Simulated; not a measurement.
The berkelium ion Bk3+, configuration [Rn] 5f8.

Calculated with a radial shooting solver on a logarithmic mesh with Libxc functionals: scalar-relativistic Kohn-Sham, LDA (Slater exchange, Perdew-Wang correlation), spin-polarised, spherical densities, finite nucleus; open shells are filled with parallel spins first (spin-orbit coupling, left out, can overturn this in heavy ions); Fermi nuclear charge, rms radius 5.82 fm (estimated from 0.836 A^(1/3) + 0.57 fm).

Energy parts (eV):
part                       energy
total                  -871612.53
kinetic                1047841.31
electron-nucleus      -2225209.01
Hartree                 319462.18
exchange-correlation    -13707.02

Orbitals (lengths in bohr, moments of r in powers of bohr; <r^-3> diverges for s and p1/2):
| orbital | occ. | eigenvalue (eV) | <r^-3> |
|---|---|---|---|
| 1s down | 1 | -131991.7 | - |
| 1s up | 1 | -131991.7 | - |
| 2s up | 1 | -25219.33 | - |
| 2s down | 1 | -25219.28 | - |
| 2p up | 3 | -20565.46 | 59640 |
| 2p down | 3 | -20565.42 | 59640 |
| 3s up | 1 | -6496.534 | - |
| 3s down | 1 | -6495.788 | - |
| 3p up | 3 | -5220.393 | 14770 |
| 3p down | 3 | -5219.616 | 14770 |
| 3d up | 5 | -4197.869 | 1561 |
| 3d down | 5 | -4197.237 | 1561 |
| 4s up | 1 | -1725.898 | - |
| 4s down | 1 | -1725.347 | - |
| 4p up | 3 | -1309.694 | 3996 |
| 4p down | 3 | -1309.182 | 3996 |
| 4d up | 5 | -920.9891 | 389.0 |
| 4d down | 5 | -920.4250 | 389.0 |
| 4f up | 7 | -520.2441 | 88.89 |
| 4f down | 7 | -519.4582 | 88.91 |
| 5s up | 1 | -415.3785 | - |
| 5s down | 1 | -412.9758 | - |
| 5p up | 3 | -283.0320 | 1008 |
| 5p down | 3 | -280.0545 | 1015 |
| 5d up | 5 | -152.1559 | 81.62 |
| 5d down | 5 | -148.7230 | 82.27 |
| 6s up | 1 | -83.8595 | - |
| 6s down | 1 | -80.7882 | - |
| 6p up | 3 | -51.7916 | 166.6 |
| 6p down | 3 | -49.5372 | 158.5 |
| 5f up | 7 | -33.4010 | 9.599 |
| 5f down | 1 | -30.0900 | 9.364 |

The highest occupied level is 5f down at -30.090 eV. The spin density at the nucleus is -20.00 e/bohr^3 (1s 0.02, 2s -4.33, 3s -18.63, 4s 13.44, 5s -71.61, 6s 61.10). Summed over all electrons, <r^2> = 49.67 bohr^2, which gives a Langevin (diamagnetic) susceptibility term of -39.3 x 10^-6 cm^3/mol. For comparison, the ionisation energy in NIST's Atomic Spectra Database is 36.0 eV (semi-empirical). In exact Kohn-Sham theory the highest level is minus the ionisation energy, but local and semilocal functionals leave it too shallow, through self-interaction and a potential that decays too fast; potentials with the right tail come closer. The density falls to 0.001 e/bohr^3 at r = 3.40 bohr.

Run time: the run behind this took 0.43 s of wall time on one thread (processor not recorded).
